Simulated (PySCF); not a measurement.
Isomers C$_{4}$H$_{11}$N$_{3}$Si$_{2}$:

A. SMILES CN([SiH3])[SiH2]/N=C/CC#N
B. `InChI=1S/C4H11N3Si2/c1-9(2)7-4(8)3-5-6-7/h3,9H,1-2,8H3`
C. `n1n([SiH](C)C)nc([SiH3])c1`

Spectrum 1. 1H NMR (400 MHz, computed): δ 8.09 (s, 1H), 5.57 (sept, 1H), 4.56 (s, 3H), 0.61 (d, 6H). 13C{1H} NMR (computed): δ 149.6 (CH), 141.1 (C), -1.4 (CH3).

Spectrum 2. 1H NMR (400 MHz, computed): δ 7.98 (s, 1H), 5.66 (sept, 1H), 4.61 (s, 3H), 0.64 (d, 6H). 13C{1H} NMR (computed): δ 147.5 (CH), 133.4 (C), -0.4 (CH3).

Spectrum 3. 1H NMR (400 MHz, computed): δ 8.52 (t, 1H), 5.16 (s, 2H), 4.67 (s, 3H), 3.25 (d, 2H), 3.08 (s, 3H). 13C{1H} NMR (computed): δ 166.8 (CH), 118.9 (C), 33.5 (CH3), 32.9 (CH2).

PySCF calculation with σ from GIAO-PBE0/pcSseg-1 and structure optimised with GFN2-xTB; no relativistic terms, rapidly exchanging positions averaged, a single conformation, in vacuum.

References, each an isolated molecule treated in the same way: 1H and 13C against TMS. Where no couplings were computed, multiplicities follow the n + 1 count of equivalent neighbours, and m marks all less simple cases (inequivalent or close neighbours, rings, F or P nearby). Shifts are as computed. Against solution values, carbons near 30 ppm lie about +3 ppm off and those near 130 ppm about +5 ppm (rms about the fit 2.1 ppm; single classes can miss by 10 ppm). Of 1328 compounds with measured shifts, 309 miss one by over three times the rms of a fit or turn the order of signals round; such compounds aren't used in these exercises. Signals without a measured value on file couldn't be tested in this way; 1H shifts scatter by 0.2 ppm about their fit, and single ones miss by 0.5 ppm.

Q: Which spectrum belongs to which compound?

A: 1–C, 2–B, 3–A.

- Spectrum 1 (C): 3 13C signals; δC 149.6 is an aromatic CH next to a ring nitrogen; δC -1.4 is a methyl carbon bonded to Si.
- Spectrum 2 (B): 3 13C signals; δC 147.5 is an aromatic CH next to a ring nitrogen; δC -0.4 is a methyl carbon bonded to Si.
- Spectrum 3 (A): 4 13C signals; δC 118.9 is a nitrile carbon; δC 33.5 is a methyl carbon bonded to N.

Run times: 3 timed runs behind this (PBE0/pcSseg-1 NMR shielding; inputs of 20 atoms) took 1.7 to 2 min of wall time each, on one thread of Arm Neoverse N1 (where recorded). Some hosts were shared, so the times are rough.
